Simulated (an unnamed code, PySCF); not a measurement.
(E)-2-bromo-1-fluoroprop-1-ene (C3H4BrF), SMILES C(=C(/C)Br)/F. Atoms are numbered in the order given.

```xyz
9

C     -1.3619    -1.0779     0.7847
C     -0.0968    -0.5355     0.2222
Br    -0.1355     1.2453    -0.4078
C      1.0568    -1.1984     0.1268
F      1.1644    -2.4564     0.5488
H     -1.6968    -0.4791     1.6460
H     -1.2093    -2.1157     1.1113
H     -2.1666    -1.0557     0.0334
H      1.9819    -0.7919    -0.2880
```

Coordinates come from a PBE0-D3(BJ)/def2-SVP optimisation.

Two levels are set side by side: PBE-D3(BJ)/def2-SVP (unnamed code) and PBE0-D3(BJ)/def2-SVP (unnamed code). Each level has its own optimised geometry; the coordinates shown are those of the second. Frequencies come from the Hessian of PySCF at each geometry. Differences are taken from unrounded values.

| quantity | PBE0-D3(BJ) |
|---|---|
| mean bond length (Å) | 1.304 |
| bond C1–C2 (Å) | 1.487 |
| bond C2–Br3 (Å) | 1.889 |
| bond C2–C4 (Å) | 1.334 |
| bond C4–F5 (Å) | 1.331 |
| bond C1–H6 (Å) | 1.101 |
| bond C1–H7 (Å) | 1.099 |
| bond C1–H8 (Å) | 1.101 |
| bond C4–H9 (Å) | 1.092 |
| highest harmonic wavenumber (cm⁻¹) | 3246 |
| mean harmonic wavenumber (cm⁻¹) | 1323 |
| zero-point energy (kcal/mol) | 39.72 |

Q: What does PBE-D3(BJ) give, and how far is it from PBE0-D3(BJ)? (Estimate from the structure and the level; the computed values follow.)

A: 
| quantity | PBE-D3(BJ) | PBE-D3(BJ) minus PBE0-D3(BJ) |
|---|---|---|
| mean bond length (Å) | 1.315 | 0.011 |
| bond C1–C2 (Å) | 1.493 | 0.006 |
| bond C2–Br3 (Å) | 1.907 | 0.018 |
| bond C2–C4 (Å) | 1.347 | 0.013 |
| bond C4–F5 (Å) | 1.346 | 0.015 |
| bond C1–H6 (Å) | 1.110 | 0.009 |
| bond C1–H7 (Å) | 1.107 | 0.009 |
| bond C1–H8 (Å) | 1.110 | 0.009 |
| bond C4–H9 (Å) | 1.101 | 0.009 |
| highest harmonic wavenumber (cm⁻¹) | 3144 | -102 |
| mean harmonic wavenumber (cm⁻¹) | 1275 | -48 |
| zero-point energy (kcal/mol) | 38.26 | -1.45 |

GGA bonds tend to be longer and softer than those of functionals with exact exchange. Differences between two approximate levels are no errors against the true value.
